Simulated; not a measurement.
`[CH3][In]([CH3])[NH2]` + H–F → `[CH3][In]([CH3])[F]` + NH₃ at 600 K and 1 bar (ligand exchange at the In–N bond).

Computed with an electronic-structure code on PBE0-D4/def2-TZVP structures; ΔE is electronic, products minus reactants. CCSD(T)/CBS adds triple-zeta CCSD(T) − MP2 to the extrapolated MP2 energy (def2 sets, frozen cores). This one scheme is used for every species. def2 core potentials past Kr. For In outer-core shells are correlated without core-valence functions, which leaves a few kJ/mol of doubt a bond. Each species was taken in one conformer, which may not be the lowest.

```csv
species,CCSD(T)/CBS energy (Eh),H − E (kJ/mol),S (J/(mol·K))
`[CH3][In]([CH3])[NH2]`,-325.44663,321.3,504.1
H–F,-100.39570,42.3,194.0
`[CH3][In]([CH3])[F]`,-369.35906,251.9,464.0
NH₃,-56.50880,112.4,219.5
```

H − E and S are ideal-gas, rigid-rotor, harmonic terms from PBE0-D4/def2-TZVP, for one conformer and one mirror image of each species. 1 Eh = 2625.50 kJ/mol, R = 8.31446 J/(mol·K).

Q: By hand: ΔE, ΔH, ΔS and ΔG.

A: ΔE = (-369.35906) + (-56.50880) − (-325.44663) − (-100.39570) = -0.02553 Eh = -67.0 kJ/mol. Δ(H − E) = 251.9 + 112.4 − 321.3 − 42.3 = 0.7, so ΔH = -66.3 kJ/mol. ΔS = 464.0 + 219.5 − 504.1 − 194.0 = -14.6 J/(mol·K). ΔG = -66.3 − 600 × (-14.6)/1000 = -57.5 kJ/mol.

Q: By hand: the equilibrium constant, and the temperature at which ΔG would vanish if ΔH and ΔS stayed fixed.

A: log₁₀ K = −ΔG/(RT ln 10) = 5.0. ΔG = 0 at ΔH/ΔS = 4541 K, far beyond where these terms or the molecules hold.

The number of gas molecules stays the same, so ΔS is small and ΔH decides. A doubt of 5 kJ/mol in ΔE shifts log₁₀ K by 0.4 here. Other conformers and mirror images would add mixing entropy, several J/(mol·K) or more a flexible species. Modes under 60 cm⁻¹, often nearly free rotors, make the harmonic entropy too high. These are equilibria of isolated gas molecules and say nothing of rates. Largest T1 diagnostic: 0.014 (customary marks: 0.02 for closed shells, 0.045 for open ones).

Wall-clock times of runs on species here (2 to 12 atoms): PBE0-D4/def2-TZVP relaxation (4 runs), 0.76 to 67 s each; PBE0-D4/def2-TZVP vibrational analysis (4 runs), 1.2 s to 2.6 min each. They ran on 2 to 4 threads of AMD EPYC 7R13 or Arm Neoverse V2 (where recorded). Some hosts were shared, and the program was a development build.
